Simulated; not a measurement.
Neutral hassium inside a hard spherical wall (all orbitals vanish at R), configuration held at [Rn] 5f14 6d6 7s2 and not refilled when levels cross. Method: scalar-relativistic Kohn-Sham, LDA (Slater exchange, Perdew-Wang correlation), spin-polarised, spherical densities, point nucleus; open shells are filled with parallel spins first (spin-orbit coupling, left out, can overturn this in heavy ions); computed with a radial shooting solver on a logarithmic mesh with Libxc functionals. Eigenvalues in eV for spin up, with the zero of energy where the potential of the charges vanishes at infinity; a dash marks a level that is unbound or too diffuse for the functional's potential to be trusted. A positive occupied level is held by the wall or, in an anion where self-interaction has pushed it up, behind a barrier. The pressure on the wall is -dE/dV.

R (bohr)  E (hartree)  kinetic (hartree)    e(6p)    e(5f)   e(7s)   e(6d)  e(7p, empty)  e(7d, empty)  pressure (GPa)
free      -42604.5060          55418.772  -47.921  -42.989  -8.578  -6.065        -1.384             -               0
20        -42604.5060          55418.773  -47.921  -42.989  -8.578  -6.065        -1.384         0.927        < 0.0001
12        -42604.5060          55418.773  -47.920  -42.988  -8.577  -6.064        -1.360         2.084        0.000167
7         -42604.4986          55418.845  -47.596  -42.653  -8.318  -5.777        -0.426         6.749           0.497
6         -42604.4757          55419.022  -46.982  -42.011  -7.794  -5.234         0.814        10.276            2.78
5         -42604.3797          55419.635  -45.326  -40.242  -6.209  -3.735         3.981        17.473            17.1
4         -42603.9495          55421.878  -41.052  -35.516  -1.098   0.458        13.062        34.300             125
3         -42601.6525          55432.178  -29.798  -22.519  18.651  13.750        44.721        82.053            1320
2.5       -42597.1093          55451.525  -16.089   -7.104  49.905  32.148        90.062        142.01            5660
2         -42581.8898          55512.813   17.693   26.090  134.25  78.748        200.93        276.81           32400
1.5       -42515.7752          55755.420   134.21   113.69  407.23  232.65        529.38        647.14          283000

Cost: 11 timed runs behind this took 0.29 to 0.39 s of wall time each (median 0.3 s), on one thread (processor not recorded).
